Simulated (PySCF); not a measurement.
C₂H₉NSi₃, SMILES [SiH3]C#C[SiH2]N[SiH3]. Atoms are numbered in the order given.

```xyz
15

Si     3.4505    -1.1958     0.7374
C      1.9714    -0.3103     0.1010
C      0.9749     0.2840    -0.3310
Si    -0.5400     1.1548    -0.9358
N     -1.9082     0.9793     0.1388
Si    -3.0931    -0.3186     0.1667
H      3.0501    -2.5546     1.2385
H      4.4592    -1.3500    -0.3655
H      4.0635    -0.4133     1.8645
H     -0.9177     0.5634    -2.2613
H     -0.1946     2.6108    -1.0663
H     -1.8797     1.5713     0.9763
H     -2.7859    -1.4044     1.1681
H     -3.1073    -0.9223    -1.2085
H     -4.4514     0.2361     0.5054
```
Charge 0, spin multiplicity 1.

The structure is a stationary point at PBE-D3(BJ)/def2-SVP. This is a generated structure with no PubChem entry under its InChIKey; it may be hypothetical. The values are those of a single conformer.

Computed with PBE/def2-TZVP run with PySCF.

Atomic charges (e):

| atom | meta-Löwdin | Löwdin |
|---|---|---|
| Si1 | … | 0.25 |
| C2 | -0.25 | -0.20 |
| C3 | -0.27 | -0.17 |
| Si4 | 0.70 | 0.19 |
| N5 | … | -0.21 |
| Si6 | … | 0.16 |
| H7 | -0.07 | -0.02 |
| H8 | -0.07 | -0.02 |
| H9 | -0.07 | -0.02 |
| H10 | … | -0.01 |
| H11 | … | -0.02 |
| H12 | … | 0.18 |
| H13 | -0.10 | -0.04 |
| H14 | -0.08 | -0.03 |
| H15 | -0.09 | -0.04 |

Question: Fill in the missing entries. (An estimate is asked for; the answer gives what the named calculation found.)

Answer: 
- Si1, meta-Löwdin: 0.44
- N5, meta-Löwdin: -0.75
- Si6, meta-Löwdin: 0.54
- H10, meta-Löwdin: -0.08
- H11, meta-Löwdin: -0.09
- H12, meta-Löwdin: 0.24

Computed Mayer and Wiberg (Löwdin basis) orders of the bonds:
```tsv
bond	Mayer	Wiberg
Si1–C2	1.03	1.25
C2–C3	2.52	2.80
C3–Si4	0.99	1.17
Si4–N5	1.17	1.41
N5–Si6	1.11	1.43
Si1–H7	0.93	0.94
Si1–H8	0.93	0.94
Si1–H9	0.93	0.94
Si4–H10	0.94	0.90
Si4–H11	0.93	0.90
N5–H12	0.89	0.88
Si6–H13	0.93	0.96
Si6–H14	0.94	0.95
Si6–H15	0.94	0.96
```
